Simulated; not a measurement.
Isolated molecules relaxed with PBE0-D4/def2-TZVP; ΔE leaves out vibrations. CCSD(T)/CBS is the MP2 limit (def2-TZVPP, def2-QZVPP) plus CCSD(T) − MP2 in def2-TZVPP, frozen cores. This one scheme is used for every species. Functionals use def2-TZVPP. Each species was taken in one conformer, which may not be the lowest.

Consider the ligand exchange at a B–F bond: `CN(C)BF` + NH₃ → `CN(C)BN` + H–F.

CCSD(T)/CBS gives +48.8 kJ/mol.

Q: Another level gave +67.5 kJ/mol. Which?
A. HF/def2-TZVPP
B. CAM-B3LYP/def2-TZVPP
C. CCSD/def2-TZVPP
D. LDA (SPW92)/def2-TZVPP

A: A. HF/def2-TZVPP 67.5, LDA (SPW92) 42.1, CCSD/def2-TZVPP 53.8, CAM-B3LYP 58.0 kJ/mol.

Q: What do rigid-rotor, harmonic-oscillator terms from PBE0-D4/def2-TZVP frequencies (298.15 K, 1 bar) make of the CCSD(T)/CBS value? (Best estimate.)

A: Computed: ΔZPE = -3.4 kJ/mol, ΔH = +46.6 kJ/mol, ΔS = 1 J/(mol·K), ΔG = +46.2 kJ/mol.

Largest T1 diagnostic among the species: 0.012.

In def2-TZVPP, CCSD(T) changes the Hartree–Fock value by −15.4 kJ/mol (the triples alone add −1.7 kJ/mol) and MP2 changes it by −19.8 kJ/mol. Leaving LDA and LC-ωPBE aside and taking each functional with its dispersion term where it has one, the values, not all of them listed here, spread over 16.1 kJ/mol, from revPBE-D4 to B97M-V. LDA lies −9.1 kJ/mol from PBE without D4.

CCSD(T)/CBS has its own doubt, a few kJ/mol and more with outer-core shells, so smaller differences from it don't rank the levels.

Wall times of runs on species here (2 to 14 atoms): LC-wPBE/def2-TZVPP single point, 0.75 s on 2 threads; PBE-D4/def2-TZVPP single point (4 runs), 0.2 to 2.8 s each on 2 to 4 threads; PBE0-D4/def2-TZVP relaxation (4 runs), 0.76 to 40 s each on 2 to 4 threads; PBE0-D4/def2-TZVP vibrational analysis (4 runs), 1.2 s to 3 min each on 2 to 4 threads. They ran on AMD EPYC 7R13 or Intel Xeon 6975P-C (where recorded). Some hosts were shared, and the program was a development build.
